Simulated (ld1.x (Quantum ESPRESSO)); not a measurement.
## Scattering properties, PAW potential for fluorine

F, PAW, made with ld1.x (Quantum ESPRESSO) 7.5 (PBEsol, scalar-relativistic). Core [He], reference 2s2 2p5. Waves: 2s (bound): rcut 0.65, rcutus 0.85 bohr; 2s channel at -1.35 Ry: rcut 0.65, rcutus 0.85 bohr; 2p (bound): rcut 1.35, rcutus 1.75 bohr; 2p channel at 0.1 Ry: rcut 1.35, rcutus 1.75 bohr; 3d channel at 0.05 Ry: rcut 1.00, rcutus 1.40 bohr; 3d channel at 1.7 Ry: rcut 1.00, rcutus 1.40 bohr. Local part: all-electron potential smoothed inside 1.60 bohr (lloc = -1). Core correction: Bessel-smoothed model core inside 0.80 bohr. Augmentation charge: BG, radius 0.50 bohr.

The phase is arctan(r·u′/u) with u = r·R(r), unwrapped; energies in Ry, scanned from -4 to 5 Ry. A pole is an energy at which the radial function vanishes at the test radius. The pseudo phase is shifted by a multiple of π to meet the all-electron one at the reference energy, and phase errors are pseudo minus all-electron; the curves can meet again beyond the range given. Levels narrower than the energy grid can be missing from the lists of poles.

```
channel  radius (bohr)  reference energy (Ry)  poles, all-electron  poles, pseudo  unbroken range about the reference energy with phases within 0.05 rad  phase error 1 Ry above the reference energy (rad)
      s           1.91                  -2.18                -1.78          -1.78                                                        the whole range                                             -0.000
      p           1.91                  -0.81                -0.31          -0.31                                                        the whole range                                             -0.000
      d           1.91                   0.05                 none           none                                                        the whole range                                             +0.000
```

The ghost test of this file was not conclusive. Its overlap operator is not positive definite in a basis up to 400 Ry (lowest eigenvalue s -3.07), so the file is unfit for use: the generalised eigenproblem breaks down once the basis is large enough, and its test numbers describe a broken file.

Phases in the p channel:

```tsv
E (Ry)	all-electron	pseudo
-4.00	1.296	1.297
-3.52	1.274	1.274
-3.04	1.244	1.244
-2.56	1.199	1.200
-2.08	1.124	1.124
-1.60	0.953	0.953
-1.12	0.181	0.181
-0.64	-1.320	-1.320
-0.16	-1.632	-1.632
0.32	-1.757	-1.757
0.80	-1.846	-1.846
1.28	-1.935	-1.935
1.76	-2.048	-2.048
2.24	-2.219	-2.216
2.72	-2.517	-2.508
3.20	-3.047	-3.023
3.68	-3.675	-3.644
4.16	-4.082	-4.057
4.64	-4.301	-4.282
```

Timing: the calculation behind this took 1.8 s on one thread (processor not recorded).
